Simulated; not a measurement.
`OC(F)O[SiH2]F` and `O[SiH2]OC(O)F` differ in one atom or group.

PBE0-D4/def2-TZVP geometries, multiplicity 1. Each molecule was computed in one conformer, which needn't be the lowest.

```csv
property,`OC(F)O[SiH2]F`
HOMO energy (PBE/def2-TZVPP) / eV,-7.81
HOMO energy (PBE0/def2-TZVPP) / eV,-9.50
HOMO energy (ωB97M-V/def2-TZVPP) / eV,-11.83
size of the dipole moment (ωB97M-V/def2-TZVPP) / D,1.60
size of the dipole moment (B3LYP/def2-TZVPP) / D,1.63
HOMO–LUMO gap (ωB97M-V/def2-TZVPP) / eV,13.81
```

Problem. What does the change do to each property? (An estimate is asked.)

Solution. The program gave:
| property | `O[SiH2]OC(O)F` | shift |
| --- | --- | --- |
| HOMO energy (PBE/def2-TZVPP) / eV | -7.42 | 0.39 |
| HOMO energy (PBE0/def2-TZVPP) / eV | -8.94 | 0.56 |
| HOMO energy (ωB97M-V/def2-TZVPP) / eV | -11.26 | 0.57 |
| size of the dipole moment (ωB97M-V/def2-TZVPP) / D | 0.81 | -0.79 |
| size of the dipole moment (B3LYP/def2-TZVPP) / D | 0.82 | -0.81 |
| HOMO–LUMO gap (ωB97M-V/def2-TZVPP) / eV | 13.24 | -0.57 |

With PBE0 the HOMO rises by 0.56 eV and the LUMO rises by 0.07 eV, so the gap narrows by about 0.49 eV. PBE moves the HOMO by 0.39 eV and ωB97M-V by 0.57 eV. Dipoles are sizes alone; their direction can turn.

B3LYP here is the variant with VWN-RPA as its local correlation; programs differ in this.

Positive LUMOs are unbound, so they and the gaps depend on the basis.

Wall times of runs on species here (10 to 11 atoms): PBE0-D4/def2-TZVPP single point (2 runs), 2.2 to 3.6 s each; wB97M-V/def2-TZVPP single point (2 runs), 8 to 13 s each; PBE0-D4/def2-TZVP relaxation (2 runs), 35 to 54 s each. They ran on 4 threads of Arm Neoverse V1 or Intel Xeon Platinum 8488C. The hosts were shared, and the program was a development build.
